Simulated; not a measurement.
Basis-set extrapolation for `CCCCOS(=O)OCCCC` (PBE0-D4/def2-TZVP geometry, frozen core, the Gaussian-basis code of the program). Multiplicity 1, RHF reference.

|  | def2-TZVPP | def2-QZVPP |
| --- | --- | --- |
| HF | -935.735258 | -935.773285 |
| MP2 correlation | -2.294503 | -2.456280 |
| CCSD(T) correlation | -2.483189 | not run |

Energies in hartree. Use E(X) = E(∞) + A·exp(−7.88·√X) for Hartree–Fock and E(X) = E(∞) + B·X^(−2.97) for correlation, with X = 3 and 4, and add CCSD(T) minus MP2 of the smaller set to the MP2 limit.

Question: What is the CCSD(T) energy at the basis-set limit?

Answer: HF limit: -935.773285 + (-0.038027) × 0.13774 = -935.77852. MP2 limit: -2.456280 + (-0.161777) × 0.74074 = -2.57611. Higher-order term: -2.483189 − (-2.294503) = -0.18869. Total: -938.54332 hartree, 853.0 kJ/mol below CCSD(T)/def2-TZVPP.

Wall-clock times of runs on this molecule (30 atoms): PBE0-D4/def2-TZVPP single point, 9.5 s; CCSD(T)/def2-TZVPP single point, 1.9 min. They ran on one NVIDIA H100 GPU, with 11 threads of AMD EPYC 7R13. The hosts were shared, and the program was a development build.
